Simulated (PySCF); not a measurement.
H5GeSi, charge +1, singlet, geometry from GFN2-xTB (a state made from the parent by changing its charge); M062X/pcseg-1 run with PySCF.

The PySCF input:
```python
from pyscf import gto, scf, dft

mol = gto.M(
    atom='''
Si   -1.70101792    0.20606523   -0.02216430
Ge    0.81377401   -0.09832460    0.01055288
H    -2.07791822   -0.81651930   -1.00525857
H    -1.79247615    1.60745529   -0.45097205
H    -2.02047103   -0.08304064    1.38091505
H     1.69192365   -1.32782332    0.38792457
H     1.97242415    0.88140175   -0.34000111
''',
    basis='pcseg-1',
    charge=1,
    verbose=4,
    symmetry=True,
)

mf = dft.RKS(mol)
mf.xc = 'm062x'
mf.kernel()
mf.analyze()
```

### Question
Predict the main parts of the log of this PySCF run.

### Answer

```
PySCF version 2.14.0

[INPUT] verbose = 4
[INPUT] num. atoms = 7
[INPUT] num. electrons = 50
[INPUT] charge = 1
[INPUT] spin (= nelec alpha-beta = 2S) = 0
[INPUT] symmetry True subgroup None
[INPUT] Mole.unit = angstrom
[INPUT] Symbol           X                Y                Z      unit          X                Y                Z       unit  Magmom
[INPUT]  1 Si    -1.701017920000   0.206065230000  -0.022164300000 AA   -3.214458001777   0.389406848496  -0.041884456743 Bohr   0.0
[INPUT]  2 Ge     0.813774010000  -0.098324600000   0.010552880000 AA    1.537810006189  -0.185806565307   0.019942053025 Bohr   0.0
[INPUT]  3 H     -2.077918220000  -0.816519300000  -1.005258570000 AA   -3.926696345044  -1.542997852422  -1.899663381672 Bohr   0.0
[INPUT]  4 H     -1.792476150000   1.607455290000  -0.450972050000 AA   -3.387289008315   3.037650255583  -0.852213664334 Bohr   0.0
[INPUT]  5 H     -2.020471030000  -0.083040640000   1.380915050000 AA   -3.818136889318  -0.156924066809   2.609551245790 Bohr   0.0
[INPUT]  6 H      1.691923650000  -1.327823320000   0.387924570000 AA    3.197272322174  -2.509222416611   0.733071194290 Bohr   0.0
[INPUT]  7 H      1.972424150000   0.881401750000  -0.340001110000 AA    3.727341444978   1.665607913212  -0.642508979948 Bohr   0.0

nuclear repulsion = 152.170006550773
point group symmetry = C1
symmetry origin: [0. 0. 0.]
symmetry axis x: [1. 0. 0.]
symmetry axis y: [0. 1. 0.]
symmetry axis z: [0. 0. 1.]
num. orbitals of irrep A = 70
number of shells = 16
number of NR pGTOs = 161
number of NR cGTOs = 70
basis = pcseg-1
ecp = {}

******** <class 'pyscf.dft.rks.RKS'> ********
method = RKS
initial guess = minao
damping factor = 0
level_shift factor = 0
DIIS = <class 'pyscf.scf.diis.CDIIS'>
diis_start_cycle = 1
diis_space = 8
diis_damp = 0
SCF conv_tol = 1e-09
SCF conv_tol_grad = None
SCF max_cycles = 50
direct_scf = True
direct_scf_tol = 1e-13
XC library pyscf.dft.libxc version 7.1.2
    S. Lehtola, C. Steigemann, M. J. T. Oliveira, and M. A. L. Marques,  SoftwareX 7, 1–5 (2018)
XC functionals = m062x
    Y. Zhao and D. G. Truhlar,  Theor. Chem. Acc. 120, 215 (2008)
    Y. Zhao and D. G. Truhlar,  Theor. Chem. Acc. 120, 215 (2008)
radial grids:
    Treutler-Ahlrichs [JCP 102, 346 (1995); DOI:10.1063/1.469408] (M4) radial grids

becke partition: Becke, JCP 88, 2547 (1988); DOI:10.1063/1.454033
pruning grids: <function nwchem_prune>
grids dens level: 3
symmetrized grids: True
atomic radii adjust function: <function treutler_atomic_radii_adjust>
small_rho_cutoff = 0
Set gradient conv threshold to 3.16228e-05
Initial guess from minao.
tot grids = 88864
init E= -2368.22669592755
  HOMO = -0.30741380728752  LUMO = -0.126008331008107  gap/eV = 4.93629
cycle= 1 E= -2368.85247887393  delta_E= -0.626  |g|= 0.284  |ddm|= 2.47
  HOMO = -0.618691495244833  LUMO = -0.362187068322244  gap/eV = 6.97984
cycle= 2 E= -2368.88545400258  delta_E= -0.033  |g|= 0.133  |ddm|= 0.811
  HOMO = -0.568913892930954  LUMO = -0.306626335078795  gap/eV = 7.13721
cycle= 3 E= -2368.89182729569  delta_E= -0.00637  |g|= 0.0141  |ddm|= 0.265
  HOMO = -0.566707661217469  LUMO = -0.302795407916191  gap/eV = 7.18142
cycle= 4 E= -2368.89192257566  delta_E= -9.53e-05  |g|= 0.00255  |ddm|= 0.0423
  HOMO = -0.566895007140982  LUMO = -0.303080652954777  gap/eV = 7.17875
cycle= 5 E= -2368.89192692871  delta_E= -4.35e-06  |g|= 0.000579  |ddm|= 0.00724
  HOMO = -0.567073700497258  LUMO = -0.303166176754028  gap/eV = 7.18129
cycle= 6 E= -2368.89192712172  delta_E= -1.93e-07  |g|= 0.000106  |ddm|= 0.0014
  HOMO = -0.567069781716514  LUMO = -0.303176676805733  gap/eV = 7.18090
cycle= 7 E= -2368.8919271329  delta_E= -1.12e-08  |g|= 4.12e-05  |ddm|= 0.00034
  HOMO = -0.567070454768201  LUMO = -0.303168340748356  gap/eV = 7.18114
cycle= 8 E= -2368.89192713397  delta_E= -1.07e-09  |g|= 5.06e-06  |ddm|= 0.000109
  HOMO = -0.56706993601862  LUMO = -0.30316850234647  gap/eV = 7.18112
cycle= 9 E= -2368.89192713402  delta_E= -5e-11  |g|= 7.56e-07  |ddm|= 2.16e-05
  HOMO = -0.567069838047728  LUMO = -0.303168256448012  gap/eV = 7.18113
Extra cycle  E= -2368.89192713401  delta_E= 8.64e-12  |g|= 2.96e-07  |ddm|= 1.86e-06
converged SCF energy = -2368.89192713401
**** SCF Summaries ****
Total Energy =                       -2368.891927134011894
Nuclear Repulsion Energy =             152.170006550773479
One-electron Energy =                -3590.000128993582621
Two-electron Energy =                 1068.938195308797276
Two-electron Coulomb Energy =         1170.440829398788992
DFT Exchange-Correlation Energy =     -101.502634089991773
HOMO-LUMO gap [eV] =                     7.181127808198379
**** MO energy ****
MO #1   energy= -401.176490738844  occ= 2
MO #2   energy= -67.2180218368892  occ= 2
MO #3   energy= -50.7469920049976  occ= 2
MO #4   energy= -45.3021234448525  occ= 2
MO #5   energy= -45.2986336505123  occ= 2
MO #6   energy= -45.2981765857186  occ= 2
MO #7   energy= -6.75681760228036  occ= 2
MO #8   energy= -5.77292274636452  occ= 2
MO #9   energy= -4.95072840952314  occ= 2
MO #10  energy= -4.93823842332525  occ= 2
MO #11  energy= -4.93668366645103  occ= 2
MO #12  energy= -4.09006959012152  occ= 2
MO #13  energy= -4.08608042490759  occ= 2
MO #14  energy= -4.08593951868653  occ= 2
MO #15  energy= -1.68777316399915  occ= 2
MO #16  energy= -1.68227712622483  occ= 2
MO #17  energy= -1.68096170409373  occ= 2
MO #18  energy= -1.6718494241746   occ= 2
MO #19  energy= -1.66950806629842  occ= 2
MO #20  energy= -0.8487882320742   occ= 2
MO #21  energy= -0.787997985030192 occ= 2
MO #22  energy= -0.625415920045323 occ= 2
MO #23  energy= -0.621690236484091 occ= 2
MO #24  energy= -0.597174383725953 occ= 2
MO #25  energy= -0.567069838047728 occ= 2
MO #26  energy= -0.303168256448012 occ= 0
MO #27  energy= -0.196911513394976 occ= 0
MO #28  energy= -0.157298222330549 occ= 0
MO #29  energy= -0.11170354611036  occ= 0
MO #30  energy= -0.102021685003539 occ= 0
MO #31  energy= -0.0809963799059501 occ= 0
MO #32  energy= -0.0624549503532164 occ= 0
MO #33  energy= 0.00636151466533663 occ= 0
 ** Mulliken pop on meta-lowdin orthogonal AOs  **
 ** Mulliken pop  **
 ** Mulliken atomic charges  **
charge of    0Si =      0.39622
charge of    1Ge =      0.62326
charge of    2H =     -0.01103
charge of    3H =     -0.01442
charge of    4H =     -0.01116
charge of    5H =      0.00823
charge of    6H =      0.00890

WARN: System has nonzero charge 1; the dipole moment is origin-dependent.
Location of origin: [0. 0. 0.]

Dipole moment(X, Y, Z, Debye): -0.78025,  0.07918, -0.00566
```
